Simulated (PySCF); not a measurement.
Isomers of C7H13ClOSi.

All values: PBE0/pcSseg-1 (PySCF) at GFN2-xTB geometries, gas phase, one conformer each.

Question: Rank by the highest Hirshfeld charge on any atom, highest value first.
A. `[CH3:1][C:2]([CH3:3])=[C:4]([CH:5]=[O:6])[CH2:7][CH2:8][SiH2:9][Cl:10]` with C2–C4–C5–O6 6°, C2–C4–C7–C8 -94°, C4–C7–C8–Si9 171°, C7–C8–Si9–Cl10 -63°
B. `[CH3:1][CH2:2]/[C:3]([CH3:4])=[C:5](\[CH:6]=[O:7])[CH2:8][SiH2:9][Cl:10]` with C1–C2–C3–C4 90°, C3–C5–C6–O7 176°, C3–C5–C8–Si9 -174°, C5–C8–Si9–Cl10 176°
C. `[CH3:1][C:2]([CH3:3])=[C:4]([CH:5]=[O:6])[C@H:7]([CH3:8])[SiH2:9][Cl:10]` with C2–C4–C5–O6 -166°, C2–C4–C7–C8 -100°, C4–C7–Si9–Cl10 -41°
D. `[CH3:1][CH2:2][O:3][C@@H:4]1[CH:5]=[CH:6][C@@H:7]([Cl:8])[C@H:9]1[SiH3:10]` with C1–C2–O3–C4 -174°, C2–O3–C4–C5 -79°, O3–C4–C5–C6 -129°, C5–C6–C7–Cl8 -106°, C6–C7–C9–Si10 -145°, O3–C4–C9–C7 141°
E. `[CH2:1]=[CH:2][CH2:3][C@@H:4]1[CH2:5][C@@:6]1([Cl:7])[CH2:8][O:9][SiH3:10]` with C1–C2–C3–C4 117°, C2–C3–C4–C5 156°, C5–C6–C8–O9 35°, C6–C8–O9–Si10 -178°
F. `[CH3:1][C:2]#[C:3][CH2:4][Si@H:5]([CH2:6][Cl:7])[O:8][CH2:9][CH3:10]` with C3–C4–Si5–C6 -67°, C4–Si5–C6–Cl7 175°, C4–Si5–O8–C9 176°, Si5–O8–C9–C10 -153°

Answer: F (+0.422 e), E (+0.391 e), A (+0.353 e), C (+0.308 e), B (+0.297 e), D (+0.283 e).

Question: Rank by HOMO–LUMO gap, highest first.
A. `[CH2:1]=[C:2]([CH3:3])/[C:4](=[CH:5]/[O:6][SiH3:7])[C@@H:8]([CH3:9])[Cl:10]` with C1–C2–C4–C5 148°, C4–C5–O6–Si7 175°, C2–C4–C8–C9 -46°
B. `[CH3:1][C@H:2]([Cl:3])/[C:4](=[CH:5]\[O:6][SiH3:7])[CH:8]1[CH2:9][CH2:10]1` with C1–C2–C4–C5 -115°, C4–C5–O6–Si7 179°, C2–C4–C8–C9 -138°
C. `[CH3:1][CH2:2]/[C:3]([CH3:4])=[C:5](\[CH:6]=[O:7])[CH2:8][SiH2:9][Cl:10]` with C1–C2–C3–C4 90°, C3–C5–C6–O7 176°, C3–C5–C8–Si9 -174°, C5–C8–Si9–Cl10 176°
D. `[CH3:1][C:2]([CH3:3])=[C:4]([CH:5]=[O:6])[CH2:7][SiH2:8][CH2:9][Cl:10]` with C2–C4–C5–O6 -179°, C2–C4–C7–Si8 177°, C4–C7–Si8–C9 -177°, C7–Si8–C9–Cl10 61°
E. `[CH3:1][C:2]([CH3:3])=[C:4]([CH:5]=[O:6])[CH2:7][CH2:8][SiH2:9][Cl:10]` with C2–C4–C5–O6 6°, C2–C4–C7–C8 -94°, C4–C7–C8–Si9 171°, C7–C8–Si9–Cl10 -63°
F. `[CH2:1]=[CH:2][CH2:3][C@@H:4]1[CH2:5][C@@:6]1([Cl:7])[CH2:8][O:9][SiH3:10]` with C1–C2–C3–C4 117°, C2–C3–C4–C5 156°, C5–C6–C8–O9 35°, C6–C8–O9–Si10 -178°

Answer: F (7.59 eV), B (6.31 eV), A (5.69 eV), E (5.55 eV), C (5.35 eV), D (4.90 eV).

Question: Rank by HOMO energy, lowest first.
A. `[CH3:1][C:2]#[C:3][CH2:4][Si@H:5]([CH2:6][Cl:7])[O:8][CH2:9][CH3:10]` with C3–C4–Si5–C6 -67°, C4–Si5–C6–Cl7 175°, C4–Si5–O8–C9 176°, Si5–O8–C9–C10 -153°
B. `[CH3:1][CH2:2]/[C:3]([CH3:4])=[C:5](\[CH:6]=[O:7])[CH2:8][SiH2:9][Cl:10]` with C1–C2–C3–C4 90°, C3–C5–C6–O7 176°, C3–C5–C8–Si9 -174°, C5–C8–Si9–Cl10 176°
C. `[CH2:1]=[C:2]([CH3:3])/[C:4](=[CH:5]/[O:6][SiH3:7])[C@@H:8]([CH3:9])[Cl:10]` with C1–C2–C4–C5 148°, C4–C5–O6–Si7 175°, C2–C4–C8–C9 -46°
D. `[CH3:1][CH2:2][O:3][C@@H:4]1[CH:5]=[CH:6][C@@H:7]([Cl:8])[C@H:9]1[SiH3:10]` with C1–C2–O3–C4 -174°, C2–O3–C4–C5 -79°, O3–C4–C5–C6 -129°, C5–C6–C7–Cl8 -106°, C6–C7–C9–Si10 -145°, O3–C4–C9–C7 141°
E. `[CH3:1][C:2]([CH3:3])=[C:4]([CH:5]=[O:6])[CH2:7][CH2:8][SiH2:9][Cl:10]` with C2–C4–C5–O6 6°, C2–C4–C7–C8 -94°, C4–C7–C8–Si9 171°, C7–C8–Si9–Cl10 -63°
F. `[CH3:1][C:2]([CH3:3])=[C:4]([CH:5]=[O:6])[C@H:7]([CH3:8])[SiH2:9][Cl:10]` with C2–C4–C5–O6 -166°, C2–C4–C7–C8 -100°, C4–C7–Si9–Cl10 -41°

Answer: B (-7.67 eV), D (-7.52 eV), F (-7.29 eV), E (-7.13 eV), A (-6.99 eV), C (-6.36 eV).

All values together:

```tsv
SMILES	μ (D)	HOMO (eV)	LUMO (eV)	lowest IAO charge (e)	highest IAO charge (e)	lowest Hirshfeld charge (e)	highest Hirshfeld charge (e)
C[C@H](Cl)/C(=C\O[SiH3])C1CC1	2.80	-6.33	-0.02	-0.591 (O)	+0.880 (Si)	-0.188 (O)	+0.398 (Si)
CC(C)=C(C=O)C[SiH2]CCl	5.82	-6.99	-2.09	-0.554 (C)	+0.796 (Si)	-0.170 (C)	+0.288 (Si)
CCO[C@@H]1C=C[C@@H](Cl)[C@H]1[SiH3]	2.32	-7.52	-0.51	-0.422 (C)	+0.590 (Si)	-0.131 (O)	+0.283 (Si)
CC#CC[Si@H](CCl)OCC	1.06	-6.99	0.51	-0.647 (O)	+1.175 (Si)	-0.220 (O)	+0.422 (Si)
CC(C)=C(C=O)CC[SiH2]Cl	1.59	-7.13	-1.59	-0.541 (C)	+0.802 (Si)	-0.221 (O)	+0.353 (Si)
C=C(C)/C(=C/O[SiH3])[C@@H](C)Cl	3.21	-6.36	-0.66	-0.581 (O)	+0.880 (Si)	-0.179 (O)	+0.404 (Si)
CC/C(C)=C(\C=O)C[SiH2]Cl	7.46	-7.67	-2.32	-0.559 (C)	+0.818 (Si)	-0.212 (Cl)	+0.297 (Si)
CC(C)=C(C=O)[C@H](C)[SiH2]Cl	5.22	-7.29	-1.88	-0.431 (C)	+0.805 (Si)	-0.181 (O)	+0.308 (Si)
C=CC[C@@H]1C[C@@]1(Cl)CO[SiH3]	1.48	-7.45	0.14	-0.641 (O)	+0.877 (Si)	-0.201 (O)	+0.391 (Si)
```

Conformers: `[CH3:1][C@H:2]([Cl:3])/[C:4](=[CH:5]\[O:6][SiH3:7])[CH:8]1[CH2:9][CH2:10]1` with C1–C2–C4–C5 -115°, C4–C5–O6–Si7 179°, C2–C4–C8–C9 -138°; `[CH3:1][C:2]([CH3:3])=[C:4]([CH:5]=[O:6])[CH2:7][SiH2:8][CH2:9][Cl:10]` with C2–C4–C5–O6 -179°, C2–C4–C7–Si8 177°, C4–C7–Si8–C9 -177°, C7–Si8–C9–Cl10 61°; `[CH3:1][CH2:2][O:3][C@@H:4]1[CH:5]=[CH:6][C@@H:7]([Cl:8])[C@H:9]1[SiH3:10]` with C1–C2–O3–C4 -174°, C2–O3–C4–C5 -79°, O3–C4–C5–C6 -129°, C5–C6–C7–Cl8 -106°, C6–C7–C9–Si10 -145°, O3–C4–C9–C7 141°; `[CH3:1][C:2]#[C:3][CH2:4][Si@H:5]([CH2:6][Cl:7])[O:8][CH2:9][CH3:10]` with C3–C4–Si5–C6 -67°, C4–Si5–C6–Cl7 175°, C4–Si5–O8–C9 176°, Si5–O8–C9–C10 -153°; `[CH3:1][C:2]([CH3:3])=[C:4]([CH:5]=[O:6])[CH2:7][CH2:8][SiH2:9][Cl:10]` with C2–C4–C5–O6 6°, C2–C4–C7–C8 -94°, C4–C7–C8–Si9 171°, C7–C8–Si9–Cl10 -63°; `[CH2:1]=[C:2]([CH3:3])/[C:4](=[CH:5]/[O:6][SiH3:7])[C@@H:8]([CH3:9])[Cl:10]` with C1–C2–C4–C5 148°, C4–C5–O6–Si7 175°, C2–C4–C8–C9 -46°; `[CH3:1][CH2:2]/[C:3]([CH3:4])=[C:5](\[CH:6]=[O:7])[CH2:8][SiH2:9][Cl:10]` with C1–C2–C3–C4 90°, C3–C5–C6–O7 176°, C3–C5–C8–Si9 -174°, C5–C8–Si9–Cl10 176°; `[CH3:1][C:2]([CH3:3])=[C:4]([CH:5]=[O:6])[C@H:7]([CH3:8])[SiH2:9][Cl:10]` with C2–C4–C5–O6 -166°, C2–C4–C7–C8 -100°, C4–C7–Si9–Cl10 -41°; `[CH2:1]=[CH:2][CH2:3][C@@H:4]1[CH2:5][C@@:6]1([Cl:7])[CH2:8][O:9][SiH3:10]` with C1–C2–C3–C4 117°, C2–C3–C4–C5 156°, C5–C6–C8–O9 35°, C6–C8–O9–Si10 -178°.

Run times: 9 timed runs behind this (PBE0/pcSseg-1 NMR shielding; inputs of 23 atoms) needed 79 s to 2.5 min of wall time each (median 1.8 min), on one thread of various Arm Neoverse processors. The hosts were shared with other jobs.
